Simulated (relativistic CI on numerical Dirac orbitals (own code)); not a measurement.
**Energy levels of Lv XLIX**

These numbers are calculated, not measured: Dirac-Coulomb-Breit CI, separate exchange-only KLI orbitals for each configuration, a model potential for QED, unscaled Slater integrals (own radial code, finite nucleus).

Configurations in the expansion (outside the closed core [Kr] 4d10): 4f14 5s2 5p6, 4f14 5s2 5p5 5d, 4f14 5s2 5p5 5f, 4f14 5s 5p6 5d, 4f14 5s2 5p5 5g, 4f14 5s 5p6 5f, 4f14 5s2 5p5 6s, 4f14 5s 5p6 5g, 4f14 5s2 5p5 6p, 4f14 5s2 5p5 6d, 4f14 5s 5p6 6s, 4f13 5s2 5p6 5d, 4f14 5s2 5p5 6f, 4f14 5s 5p6 6p, 4f14 5s2 5p5 7s, 4f14 5p6 5d2, 4f14 5p5 5d3, 4f14 5p5 5d2 5f, 4f14 5p5 5d2 5g, 4f14 5p5 5d2 6s, 4f14 5p6 5f2, 4f14 5p5 5d 5f2, 4f14 5p5 5f3, 4f14 5p5 5f2 5g, 4f14 5p5 5f2 6s, 4f14 5p6 5g2, 4f14 5p5 5d 5g2, 4f14 5p5 5f 5g2, 4f14 5p5 5g3, 4f14 5p5 5g2 6s. Double excitations out of closed p, d and f shells are left out; levels of such configurations are missing from the list, as are those of other unlisted configurations, and high levels can miss mixing partners. These lack a partner that the ground configuration has and come out too high: 4f14 5s2 5p5 6p, 4f14 5s2 5p5 6d, 4f13 5s2 5p6 5d, 4f14 5s2 5p5 6f, 4f14 5s2 5p5 7s.

| No. | Configuration | Term | J | E (10³ cm⁻¹) | % | Next component (%) | Lifetime (s) |
| --- | --- | --- | --- | --- | --- | --- | --- |
| 1 | 4f14 5s2 5p6 | 1S | 0 | 0.0 | 100 |  |  |
| 2 | 4f14 5s2 5p5 5d | 3P° | 0 | 1408.0 | 100 |  |  |
| 3 | 4f14 5s2 5p5 5d | 3P° | 1 | 1454.2 | 65 | 33 3D° | 2.85e-11 |
| 4 | 4f14 5s2 5p5 5d | 3F° | 3 | 1467.5 | 55 | 38 1F° | 8.23e-03 |
| 5 | 4f14 5s2 5p5 5d | 3D° | 2 | 1477.6 | 54 | 19 3F° | 6.90e-03 |
| 6 | 4f14 5s2 5p5 5d | 3F° | 4 | 1862.5 | 100 |  | 1.48e-06 |
| 7 | 4f14 5s2 5p5 5d | 1D° | 2 | 1881.9 | 47 | 42 3P° | 1.11e-06 |
| 8 | 4f14 5s2 5p5 5d | 3D° | 3 | 1922.0 | 70 | 28 1F° | 1.06e-06 |
| 9 | 4f14 5s2 5p5 5d | 1P° | 1 | 2066.7 | 59 | 21 3P° | 3.22e-13 |
| 10 | 4f14 5s2 5p5 5f | 3D | 1 | 3719.1 | 99 | 1 4f14 5s 5p6 5d 3D | 5.11e-13 |
| 11 | 4f14 5s2 5p5 5f | 3D | 2 | 3762.5 | 61 | 38 3F | 4.83e-13 |
| 12 | 4f14 5s2 5p5 5f | 3G | 4 | 3765.9 | 55 | 40 1G | 4.49e-13 |
| 13 | 4f14 5s2 5p5 5f | 3F | 3 | 3787.2 | 52 | 23 3G | 4.37e-13 |
| 14 | 4f14 5s2 5p5 5f | 3G | 5 | 3863.6 | 100 |  | 6.39e-13 |
| 15 | 4f14 5s2 5p5 5f | 1F | 3 | 3886.5 | 46 | 40 3D | 6.53e-13 |
| 16 | 4f14 5s2 5p5 5f | 3F | 4 | 3915.6 | 70 | 26 1G | 6.24e-13 |
| 17 | 4f14 5s2 5p5 5f | 1D | 2 | 3941.6 | 64 | 18 3F | 7.09e-13 |
| 18 | 4f14 5s2 5p5 5d | 3F° | 2 | 4142.5 | 74 | 21 1D° | 1.96e-09 |
| 19 | 4f14 5s2 5p5 5d | 3D° | 1 | 4268.6 | 46 | 39 1P° | 7.63e-14 |
| 20 | 4f14 5s2 5p5 5d | 3P° | 2 | 4573.2 | 46 | 36 3D° | 1.84e-09 |
| 21 | 4f14 5s2 5p5 5d | 3F° | 3 | 4589.7 | 43 | 34 1F° | 1.79e-09 |
| 22 | 4f14 5s2 5p5 6s | 3P° | 2 | 4652.1 | 98 | 1 4f14 5s2 5p5 5d 3P° | 7.17e-10 |
| 23 | 4f14 5s2 5p5 6s | 1P° | 1 | 4673.6 | 66 | 34 3P° | 1.23e-13 |
| 24 | 4f14 5s2 5p5 6p | 3P | 1 | 5158.9 | 49 | 31 3S | 1.83e-13 |
| 25 | 4f14 5s2 5p5 6p | 3D | 2 | 5166.9 | 49 | 33 1D | 2.07e-13 |
| 26 | 4f14 5s 5p6 5d | 3D | 1 | 5231.1 | 99 | 1 4f14 5s2 5p5 5f 3D | 7.73e-14 |
| 27 | 4f14 5s 5p6 5d | 3D | 2 | 5254.2 | 66 | 32 1D | 7.87e-14 |
| 28 | 4f14 5s 5p6 5d | 3D | 3 | 5643.9 | 99 | 1 4f14 5s2 5p5 5f 3F | 8.63e-14 |
| 29 | 4f14 5s2 5p5 5g | 3F° | 2 | 5659.7 | 100 |  | 8.46e-13 |
| 30 | 4f14 5s2 5p5 5g | 3F° | 3 | 5689.1 | 73 | 23 3G° | 8.68e-13 |

Energies count from the lowest computed level; ° marks odd parity; lifetimes are radiative, by E1, M1, E2, M2, E3 decay to levels of this space only; some are left blank where a channel outside the calculation adds to the decay or the decay crosses a small, uncertain gap.

The mean weight of the leading LS term, summed over parents, in these 30 levels is 70 %, and that of the leading jj configuration (from the same eigenvectors) 98 %, so jj coupling describes them better and the LS labels are nominal.

At this charge energies of transitions that change n are usually good to better than 1 %, and those within a shell (Δn = 0) to a few per cent.

LS names give the leading component of a level, which can be under half, so a name can repeat, a term be missing and a line seem to break the LS rules.

Timing: the run behind this took 7.3 s (wall time) on one thread of AMD EPYC 7B13 (Zen 3). The host was shared with other jobs, which can slow a run.
